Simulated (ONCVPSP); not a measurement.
**erbium (Er): ONCV pseudisation with LDA (Perdew-Wang 92), fully relativistic reference atom.**

ONCVPSP 4.0.1 input, shortened (lines: element, Z, core and valence counts, functional; n l f; lmax; l rc ep ncon nbas qcut; lloc lpopt rc5 dvloc0; l nproj debl; icmod fcfact rcfact), LDA (Perdew-Wang 92), fully relativistic:

```
  Er 68.00    9    5  -001012      upf
    1    0    2.00
    2    0    2.00
    2    1    6.00
    3    0    2.00
    3    1    6.00
    3    2   10.00
    4    0    2.00
    4    1    6.00
    4    2   10.00
    4    3   12.00
    5    0    2.00
    5    1    6.00
    6    0    1.50
    6    1    0.50
    3
    0    1.80    0.00    4    7    5.90
    1    3.00    0.00    3    6    5.30
    2    2.75    0.11    3    8    3.00
    3    1.00    0.00    4    9   18.20
    4    5    0.65    1.00
    0    2    1.50
    1    2    3.50
    2    1    2.70
    3    3    3.60
    1    0.65    0.00
```

Open shells are filled in proportion to 2j + 1.

In the d channel the program set the typed energies aside and used 0.050 Ha (j = l + 1/2; the other j can differ).

All-electron outer shells of the reference configuration (LDA (PZ), scalar-relativistic, ld1.x):

```csv
shell,level (eV),outermost node (bohr),outermost maximum (bohr)
4d,-165.98,0.25,0.51
5s,-52.83,0.60,1.11
5p,-27.32,0.65,1.28
6s,-4.46,1.51,3.26
4f,-4.14,–,0.51
6p,-1.55,1.86,4.62
```

Problem. Estimate the cutoffs (Ha) at which the residual kinetic energy of the hardest occupied pseudo-wave falls to 1 and 0.1 mHa per electron.

Solution. 136 Ha and 158 Ha.

Problem. What does a ghost test show?

Solution. Ghosts flagged at negative energy: s at -710.1 eV, p3/2 at -214.8 eV, d5/2 at -37.3 eV, p1/2 at -658.0 eV, d3/2 at -30.1 eV; GHOST(+) flagged for s at 187.5 eV, d5/2 at 283.5 eV, d3/2 at 299.3 eV. A true bound ghost makes a file unfit for plane-wave use.

Problem. Which valence shell sets the plane-wave cutoff?

Solution. 4f: 136 Ha for 1 mHa per electron, against 14 Ha for 5s.

Tests left out (the all-electron energies of this program are off by 10 to 40 meV for near-neutral 4f atoms).

Time and hardware: the ONCVPSP run behind this took 12 s (wall time) on one thread (processor not recorded).
